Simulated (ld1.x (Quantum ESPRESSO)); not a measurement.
## Pseudopotential generation for nickel: PAW, PBE, non-relativistic.

ld1.x (Quantum ESPRESSO) 7.5 input, shortened:

```
&input
   title='Ni', zed=28., rel=0, dft='PBE', iswitch=3,
   config='[Ar] 3d8 4s2 4p0'
 /
 &inputp
   pseudotype=3, lpaw=.true., tm=.true., lloc=-1, rcloc=0.80,
   nlcc=.true., new_core_ps=.true., rcore=0.65,
   which_augfun='BESSEL', rmatch_augfun=0.70
 /
6
3S  1  0   2.00   0.00  1.00  1.05  0.0
4S  2  0   2.00   0.00  1.00  1.05  0.0
3P  2  1   6.00   0.00  1.25  1.55  0.0
4P  3  1   0.00   0.00  1.25  1.55  0.0
3D  3  2   8.00   0.00  0.85  1.20  0.0
3D  3  2   0.00   0.55  0.85  1.20  0.0
 &test
   configts(1)='3s2 3p6 3d8 4s2 4p0'
 /
```

All-electron outer shells of the reference configuration (PBE, non-relativistic, ld1.x):

```json
{"shell": "2p", "level (eV)": "-840.49", "outermost node (bohr)": "–", "outermost maximum (bohr)": "0.17"}
{"shell": "3s", "level (eV)": "-108.05", "outermost node (bohr)": "0.30", "outermost maximum (bohr)": "0.65"}
{"shell": "3p", "level (eV)": "-70.71", "outermost node (bohr)": "0.27", "outermost maximum (bohr)": "0.65"}
{"shell": "3d", "level (eV)": "-9.22", "outermost node (bohr)": "–", "outermost maximum (bohr)": "0.63"}
{"shell": "4s", "level (eV)": "-5.52", "outermost node (bohr)": "0.93", "outermost maximum (bohr)": "2.27"}
{"shell": "4p", "level (eV)": "-1.26", "outermost node (bohr)": "1.01", "outermost maximum (bohr)": "3.17"}
```

What the tests gave:

* Configuration tests: test run stopped at test 2 of 7 (negative rho), 1 before it not solved; not counted: 3s2 3p6 3d8 4s1 4p0 (pseudo-atom not self-consistent, printed error +43 meV)
* Lowest eigenvalue of the overlap operator: -1.58 (p channel); it is negative, so in a basis up to 400 Ry S is not positive definite and the file is unfit for use

The ghost test of this file was not conclusive. Its overlap operator is not positive definite in a basis up to 400 Ry (lowest eigenvalue p -1.58), so the file is unfit for use: the generalised eigenproblem breaks down once the basis is large enough, and its test numbers describe a broken file.

Generation and tests took about 1.6 s on one core of a shared server CPU.
